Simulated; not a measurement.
Neutral hydrogen, 1 electrons, occupied as 1s1.

Method: scalar-relativistic Kohn-Sham, exchange-only r2SCAN, spin-polarised, spherical densities, finite nucleus; open shells are filled with parallel spins first; meta-GGA in the generalised Kohn-Sham scheme; Gaussian nuclear charge, rms radius 0.8783 fm; computed with a radial shooting solver on a logarithmic mesh with Libxc functionals.

Energy parts (eV):
| part | energy |
|---|---|
| total | -13.611 |
| kinetic | 13.611 |
| electron-nucleus | -27.212 |
| Hartree | 8.445 |
| exchange | -8.455 |

Orbitals (lengths in bohr, moments of r in powers of bohr; r(max) is where P^2 peaks):
| orbital | occ. | eigenvalue (eV) | r(max) | <r^4> | <1/r> |
|---|---|---|---|---|---|
| 1s up | 1 | -8.0259 | 0.9863 | 25.17 | 1.000 |

The highest occupied level is 1s up at -8.026 eV. The electron density at the nucleus is 0.3264 e/bohr^3 (large components only). The density falls to 0.001 e/bohr^3 at r = 2.90 bohr. Spin moment in Bohr magnetons: 1. The spin density at the nucleus is 0.3264 e/bohr^3 (1s 0.3264). Summed over all electrons, <r^2> = 3.105 bohr^2, which gives a Langevin (diamagnetic) susceptibility term of -2.46 x 10^-6 cm^3/mol.

The calculation behind this took 0.1 s of wall time on one thread (processor not recorded).
